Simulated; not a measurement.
Values are calculated unless marked as measured or tabulated.
All-electron atom: Np LXI in [Ar] 3d10 4s2 4p3 (the NIST ground configuration).

Code: a radial shooting solver on a logarithmic mesh with Libxc functionals. Model: non-relativistic Kohn-Sham, LB94 model potential, spin-polarised, spherical densities, point nucleus; open shells are filled with parallel spins first (spin-orbit coupling, left out, can overturn this in heavy ions); relativity is left out, which matters for an element this heavy.

Energy parts (eV):
kinetic: 636413.00
electron-nucleus: -1371569.65
Hartree: 107463.89
(The LB94 potential has no energy functional, so no total or exchange-correlation energy is given.)

Orbitals (lengths in bohr, moments of r in powers of bohr; <r^-3> diverges for s and p1/2):
1s up: occ. 1; eigenvalue (eV) -106530.1; <r> 0.01625; <1/r> 92.48; <r^4> 3.126e-07
1s down: occ. 1; eigenvalue (eV) -106529.9; <r> 0.01625; <1/r> 92.48; <r^4> 3.126e-07
2s up: occ. 1; eigenvalue (eV) -21426.10; <r> 0.06781; <1/r> 21.99; <r^4> 0.00004829
2s down: occ. 1; eigenvalue (eV) -21424.04; <r> 0.06782; <1/r> 21.99; <r^4> 0.00004829
2p up: occ. 3; eigenvalue (eV) -20873.05; <r> 0.05715; <1/r> 22.04; <r^-3> 29330; <r^4> 0.00002984
2p down: occ. 3; eigenvalue (eV) -20869.31; <r> 0.05716; <1/r> 22.04; <r^-3> 29320; <r^4> 0.00002985
3s up: occ. 1; eigenvalue (eV) -7863.880; <r> 0.1655; <1/r> 8.852; <r^4> 0.001411
3s down: occ. 1; eigenvalue (eV) -7863.864; <r> 0.1656; <1/r> 8.842; <r^4> 0.001414
3p up: occ. 3; eigenvalue (eV) -7601.077; <r> 0.1566; <1/r> 8.816; <r^-3> 6950; <r^4> 0.001210
3p down: occ. 3; eigenvalue (eV) -7600.203; <r> 0.1567; <1/r> 8.808; <r^-3> 6938; <r^4> 0.001213
3d up: occ. 5; eigenvalue (eV) -7120.319; <r> 0.1353; <1/r> 8.747; <r^-3> 1268; <r^4> 0.0007526
3d down: occ. 5; eigenvalue (eV) -7119.122; <r> 0.1354; <1/r> 8.743; <r^-3> 1266; <r^4> 0.0007545
4s up: occ. 1; eigenvalue (eV) -3991.068; <r> 0.3173; <1/r> 4.575; <r^4> 0.01745
4s down: occ. 1; eigenvalue (eV) -3983.141; <r> 0.3164; <1/r> 4.597; <r^4> 0.01731
4p up: occ. 3; eigenvalue (eV) -3872.110; <r> 0.3115; <1/r> 4.538; <r^-3> 2450; <r^4> 0.01672
4p down: occ. 0; eigenvalue (eV) -3865.295; <r> 0.3105; <1/r> 4.562; <r^-3> 2483; <r^4> 0.01657
4d up: occ. 0; eigenvalue (eV) -3665.337; <r> 0.2963; <1/r> 4.460; <r^-3> 437.9; <r^4> 0.01450
4d down: occ. 0; eigenvalue (eV) -3661.681; <r> 0.2950; <1/r> 4.484; <r^-3> 443.6; <r^4> 0.01431
5s up: occ. 0; eigenvalue (eV) -2427.359; <r> 0.5171; <1/r> 2.819; <r^4> 0.1188
5s down: occ. 0; eigenvalue (eV) -2420.781; <r> 0.5179; <1/r> 2.813; <r^4> 0.1193

The highest occupied level is 4p up at -3872.1 eV. Spin moment in Bohr magnetons: 3. The electron density at the nucleus is 5.822e+05 e/bohr^3. The spin density at the nucleus is -11.53 e/bohr^3 (1s -9.72, 2s 9.92, 3s 17.41, 4s -29.14). Summed over all electrons, <r^2> = 1.033 bohr^2, which gives a Langevin (diamagnetic) susceptibility term of -0.818 x 10^-6 cm^3/mol.

The run behind this took 0.27 s of wall time on one thread (processor not recorded).
